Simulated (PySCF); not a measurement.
Start geometry of RuCp(CO)2(OH) (`[O+]#[C-]->[Ru+]1234([OH])(<-[C-]#[O+])<-[cH]5[cH]->1[cH]->2[cH-]->3[cH]->45`) from GFN2-xTB (Å):
```
atom  x, y, z in Å
Ru1    0.1159   -0.0233   -0.6409
C2     0.6497   -0.9780    1.2491
C3    -0.8114   -0.9756    1.1852
C4    -1.1046    0.3728    1.1916
C5    -0.0684    1.1979    1.2542
C6     1.0805    0.4054    1.3268
H7     1.3193   -1.8363    1.4297
H8    -1.3306   -1.8332    1.2266
H9    -2.2371    0.7015    1.3728
H10   -0.0877    2.2772    1.5000
H11    2.0748    0.7184    1.5631
C12    1.5700    0.0142   -1.7100
O13    2.4199    0.0224   -2.3933
C14   -0.8255    1.2146   -1.8114
O15   -1.3188    1.9037   -2.5354
O16   -0.7681   -1.5768   -1.5803
H17   -0.7063   -1.6054   -2.5676
```

Task: What comes out of this run: PySCF, PBE0-D3(BJ)/def2-SVP geometry optimisation, gas phase, def2 core potentials past Kr?

Result: 
```
atom  x, y, z in Å
Ru1   -0.0211    0.0492   -0.6176
C2     0.9425   -0.9158    1.1951
C3    -0.4447   -1.2039    1.2454
C4    -1.1696    0.0115    1.3370
C5    -0.2096    1.0840    1.3487
C6     1.0873    0.5149    1.2611
H7     1.7484   -1.6438    1.1282
H8    -0.8850   -2.1930    1.1289
H9    -2.2515    0.1103    1.3964
H10   -0.4361    2.1455    1.4383
H11    2.0284    1.0628    1.2757
C12    1.4289    0.1962   -1.7610
O13    2.3623    0.3068   -2.4187
C14   -0.9936    1.2865   -1.5947
O15   -1.5991    2.0888   -2.1478
O16   -0.8008   -1.5325   -1.6036
H17   -0.8153   -1.3681   -2.5512
```

The energy falls by 1.598 eV over 21 energy and gradient evaluations, the largest force component goes from 0.1855 to 2.8e-04 Eh/bohr, and the atoms move by 0.194 Å rms after alignment. The bond that changes most is C4–C5 (both ends carbon bonded to 2 C, Ru and H), which lengthens by 0.113 Å. Bonds longer at the end by more than 0.005 Å: 11 of 21; shorter: 8. Among the angles that change most is Ru1–C5–H10, from 135.5° to 122.8°. Among the dihedrals that turn most is C12–Ru1–C4–C3, from -108° to -75°. Rotational constants go from 1317, 926.5, 791.9 to 1263, 942.8, 791.2 MHz. The orientation of the end geometry is arbitrary; only internal coordinates are fixed.

The run used 201 basis functions and 171 SCF cycles in all. The run took 10 min on an Arm Neoverse V1 with one thread, shared host, and the process peaked at 0.97 GiB of memory.

No frequency check.
